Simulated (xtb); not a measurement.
C₂H₄N (SMILES [CH-]1CN1), charge -1, singlet, at a GFN2-xTB geometry; xtb with GFN1-xTB with ALPB(acetonitrile).

Here is a job for xtb.
```
$ xtb mol.xyz --gfn 1 --chrg -1 --alpb acetonitrile --json

# file mol.xyz
7

C     -0.16079522    -0.43123962     0.82496890
N     -0.04690199     0.84606507     0.03823031
C     -0.06119334    -0.43157791    -0.65959021
H      0.89857707     1.26186457     0.00389369
H     -0.96343833    -0.59326471    -1.26661453
H      0.87775281    -0.71036885     1.24431280
H      0.84735364    -0.70378134    -1.24147629
```

The log (banner, timings and long lists left out):

```
   ID    Z sym.   atoms
    1    6 C      1, 3
    2    7 N      2
    3    1 H      4-7

           -------------------------------------------------
          |                Calculation Setup                |
           -------------------------------------------------

           -------------------------------------------------
          |                 G F N 1 - x T B                 |
           -------------------------------------------------

      * Solvation model:               ALPB
        Solvent                        acetonitrile
        Parameter file                 internal GFN1-xTB/ALPB
        Dielectric constant                3.7500E+01
        Reference state                gsolv [1 M gas/solution]
        Free energy shift                  6.2816E-03 Eh       3.9417E+00 kcal/mol
        Temperature                        2.9815E+02 K
        Density                            7.8600E-01 kg/L
        Solvent mass                       4.1050E+01 g/mol
        Interaction kernel             P16
        Born radius scaling (c1)           1.7240E+00
        Born radii integrator          GBOBC
        Born offset                        0.0000E+00 a0       0.0000E+00 AA
        H-bond correction              true
        Ion screening                  false
        Surface tension                    1.0000E-05 Eh       1.5569E+01 dyn/cm
        Grid points                               230 per atom

          ...................................................
          :                      SETUP                      :
          :.................................................:
          :  # basis functions                  20          :
          :  # atomic orbitals                  20          :
          :  # shells                           14          :
          :  # electrons                        18          :
          :  # halogen bonds                     0          :
          :  max. iterations                   250          :
          :  Hamiltonian                  GFN1-xTB          :
          :  restarted?                      false          :
          :  GBSA solvation                   true          :
          :  PC potential                    false          :
          :  electronic temp.          300.0000000     K    :
          :  accuracy                    1.0000000          :
          :  -> integral cutoff          0.2500000E+02      :
[...]
         :: total energy              -9.751369856435 Eh    ::
[...]
        14                          0.0278114               0.7568
        15                          0.2222461               6.0476
        16                          0.2592299               7.0540
        17                          0.3307199               8.9993
        18                          0.3949195              10.7463
        19                          0.4315667              11.7435
        20                          0.4494527              12.2302
      -------------------------------------------------------------
                  HL-Gap            0.1991596 Eh            5.4194 eV
             Fermi-level           -0.1440923 Eh           -3.9210 eV

  Mulliken/CM5 charges         n(s)   n(p)   n(d)
     1C    -0.44095 -0.44032   1.294  3.147  0.000
     2N    -0.50388 -0.81400   1.534  3.970  0.000
     3C     0.08369  0.04009   0.967  2.949  0.000
     4H     0.12448  0.30547   0.876  0.000  0.000
     5H    -0.08520 -0.02480   1.085  0.000  0.000
     6H    -0.10806 -0.05349   1.108  0.000  0.000
     7H    -0.07008 -0.01294   1.070  0.000  0.000

Wiberg/Mayer (AO) data.
largest (>0.10) Wiberg bond orders for each atom

 ---------------------------------------------------------------------------
     #   Z sym  total        # sym  WBO       # sym  WBO       # sym  WBO
 ---------------------------------------------------------------------------
     1   6 C    2.965 --     6 H    1.019     3 C    0.979     2 N    0.911
     2   7 N    2.907 --     4 H    0.986     3 C    0.979     1 C    0.911
     3   6 C    3.912 --     5 H    0.981     2 N    0.979     1 C    0.979
                             7 H    0.968
     4   1 H    1.016 --     2 N    0.986
     5   1 H    1.051 --     3 C    0.981
     6   1 H    1.042 --     1 C    1.019
     7   1 H    1.011 --     3 C    0.968
 ---------------------------------------------------------------------------

Topologies differ in total number of bonds
Writing topology from bond orders to xtbtopo.mol

 dipole moment from electron density (au)
     X       Y       Z
   1.2892   0.2232  -1.2882  total (Debye):    4.667

           -------------------------------------------------
          | TOTAL ENERGY               -9.751369856435 Eh   |
          | GRADIENT NORM               0.029898425261 Eh/α |
          | HOMO-LUMO GAP               5.419409437896 eV   |
           -------------------------------------------------

normal termination of xtb
```
